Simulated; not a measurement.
Results of a calculation; reference values are marked as such.
Ts I, 117 electrons, occupied as [Rn] 5f14 6d10 7s2 7p5 (a chosen configuration; the ground configuration is not known).

Level of theory: Dirac Kohn-Sham, PBE, spin-unpolarised, spherical densities, finite nucleus; open shells fill j = l - 1/2 first; Fermi nuclear charge, rms radius 6.13 fm (estimated from 0.836 A^(1/3) + 0.57 fm) (a radial shooting solver on a logarithmic mesh with Libxc functionals).

Energy parts (hartree):
| part | energy |
|---|---|
| total | -53526.7345 |
| kinetic | 80796.8202 |
| electron-nucleus | -152272.3024 |
| Hartree | 18719.8510 |
| exchange-correlation | -771.1033 |

Orbitals (lengths in bohr, moments of r in powers of bohr):
[
 {"orbital": "1s1/2", "occ.": "2", "eigenvalue (hartree)": "-7945.202", "<1/r>": "209.5", "<r^2>": "0.0001198"},
 {"orbital": "2s1/2", "occ.": "2", "eigenvalue (hartree)": "-1651.506", "<1/r>": "57.21", "<r^2>": "0.001683"},
 {"orbital": "2p1/2", "occ.": "2", "eigenvalue (hartree)": "-1618.140", "<1/r>": "58.86", "<r^2>": "0.001050"},
 {"orbital": "2p3/2", "occ.": "4", "eigenvalue (hartree)": "-1102.680", "<1/r>": "30.32", "<r^2>": "0.002197"},
 {"orbital": "3s1/2", "occ.": "2", "eigenvalue (hartree)": "-447.4834", "<1/r>": "19.72", "<r^2>": "0.01127"},
 {"orbital": "3p1/2", "occ.": "2", "eigenvalue (hartree)": "-429.3462", "<1/r>": "20.00", "<r^2>": "0.009707"},
 {"orbital": "3p3/2", "occ.": "4", "eigenvalue (hartree)": "-303.7270", "<1/r>": "12.43", "<r^2>": "0.01569"},
 {"orbital": "3d3/2", "occ.": "4", "eigenvalue (hartree)": "-273.5565", "<1/r>": "12.33", "<r^2>": "0.01142"},
 {"orbital": "3d5/2", "occ.": "6", "eigenvalue (hartree)": "-253.4273", "<1/r>": "11.33", "<r^2>": "0.01291"},
 {"orbital": "4s1/2", "occ.": "2", "eigenvalue (hartree)": "-131.0315", "<1/r>": "8.308", "<r^2>": "0.05069"},
 {"orbital": "4p1/2", "occ.": "2", "eigenvalue (hartree)": "-121.7202", "<1/r>": "8.304", "<r^2>": "0.04864"},
 {"orbital": "4p3/2", "occ.": "4", "eigenvalue (hartree)": "-85.39247", "<1/r>": "5.746", "<r^2>": "0.07235"},
 {"orbital": "4d3/2", "occ.": "4", "eigenvalue (hartree)": "-70.55896", "<1/r>": "5.579", "<r^2>": "0.06809"},
 {"orbital": "4d5/2", "occ.": "6", "eigenvalue (hartree)": "-65.00817", "<1/r>": "5.218", "<r^2>": "0.07464"},
 {"orbital": "4f5/2", "occ.": "6", "eigenvalue (hartree)": "-45.61613", "<1/r>": "5.011", "<r^2>": "0.06289"},
 {"orbital": "4f7/2", "occ.": "8", "eigenvalue (hartree)": "-43.95934", "<1/r>": "4.877", "<r^2>": "0.06572"},
 {"orbital": "5s1/2", "occ.": "2", "eigenvalue (hartree)": "-35.79385", "<1/r>": "3.841", "<r^2>": "0.1930"},
 {"orbital": "5p1/2", "occ.": "2", "eigenvalue (hartree)": "-31.46659", "<1/r>": "3.762", "<r^2>": "0.1977"},
 {"orbital": "5p3/2", "occ.": "4", "eigenvalue (hartree)": "-20.72610", "<1/r>": "2.774", "<r^2>": "0.2887"},
 {"orbital": "5d3/2", "occ.": "4", "eigenvalue (hartree)": "-14.33321", "<1/r>": "2.577", "<r^2>": "0.3190"},
 {"orbital": "5d5/2", "occ.": "6", "eigenvalue (hartree)": "-12.86685", "<1/r>": "2.428", "<r^2>": "0.3492"},
 {"orbital": "6s1/2", "occ.": "2", "eigenvalue (hartree)": "-7.43608", "<1/r>": "1.750", "<r^2>": "0.7576"},
 {"orbital": "6p1/2", "occ.": "2", "eigenvalue (hartree)": "-5.75767", "<1/r>": "1.650", "<r^2>": "0.8402"},
 {"orbital": "5f5/2", "occ.": "6", "eigenvalue (hartree)": "-5.21313", "<1/r>": "2.092", "<r^2>": "0.4436"},
 {"orbital": "5f7/2", "occ.": "8", "eigenvalue (hartree)": "-4.87706", "<1/r>": "2.037", "<r^2>": "0.4645"},
 {"orbital": "6p3/2", "occ.": "4", "eigenvalue (hartree)": "-3.24728", "<1/r>": "1.229", "<r^2>": "1.306"},
 {"orbital": "6d3/2", "occ.": "4", "eigenvalue (hartree)": "-1.23111", "<1/r>": "0.9981", "<r^2>": "1.947"},
 {"orbital": "6d5/2", "occ.": "6", "eigenvalue (hartree)": "-1.00231", "<1/r>": "0.9287", "<r^2>": "2.221"},
 {"orbital": "7s1/2", "occ.": "2", "eigenvalue (hartree)": "-0.86358", "<1/r>": "0.6967", "<r^2>": "4.001"},
 {"orbital": "7p1/2", "occ.": "2", "eigenvalue (hartree)": "-0.44592", "<1/r>": "0.5879", "<r^2>": "5.578"},
 {"orbital": "7p3/2", "occ.": "3", "eigenvalue (hartree)": "-0.16726", "<1/r>": "0.3962", "<r^2>": "11.69"}
]

The highest occupied level is 7p3/2 at -4.551 eV. The electron density at the nucleus is 5.551e+07 e/bohr^3. The density falls to 0.001 e/bohr^3 at r = 4.88 bohr. Summed over all electrons, <r^2> = 97.81 bohr^2, which gives a Langevin (diamagnetic) susceptibility term of -77.5 x 10^-6 cm^3/mol.

The run behind this needed 0.21 s on one thread (processor not recorded).
